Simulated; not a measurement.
Reactions of C₃H₄ClF, SMILES `C=C(Cl)CF`.

Program: an electronic-structure code. Geometries: PBE0-D4/def2-TZVP. ΔE: electronic, gas phase. CBS: MP2 limit from def2 TZ/QZ plus the TZ coupled-cluster correction, frozen cores. This one scheme is used for every species. DFT in def2-TZVPP. B3LYP here is the variant with VWN-RPA as its local correlation; programs differ in this. One conformer a species, not always the lowest.

```
                                              reaction  CCSD(T)/CBS(def2) (kJ/mol)
                `C=C(Cl)CF` + CH₃OH → `COCF` + `C=CCl`                           ?
             `C=C(Cl)CF` + `C=C` → `C=CC(=C)Cl` + `CF`                         -16
`C=C(Cl)CF` + `[NH2][AlH2]` → `FC[NH][AlH2]` + `C=CCl`                          19
                  `C=C(Cl)CF` + NH₃ → `C=C(N)CF` + HCl                         -15
```

(1) Fill in the missing values. (Estimate.)

Largest T1 diagnostic: 0.012, for `FC[NH][AlH2]`.

Results:

(1) The calculation gave: `C=C(Cl)CF` + CH₃OH → `COCF` + `C=CCl`: +12.7 kJ/mol.

Wall times of runs on species here: PBE0-D4/def2-TZVP vibrational analysis (10 runs), 1.5 s to 3.2 min each. They ran on 2 to 4 threads of various AMD EPYC, Arm Neoverse and Intel Xeon processors (where recorded). Some shared hosts; development build.
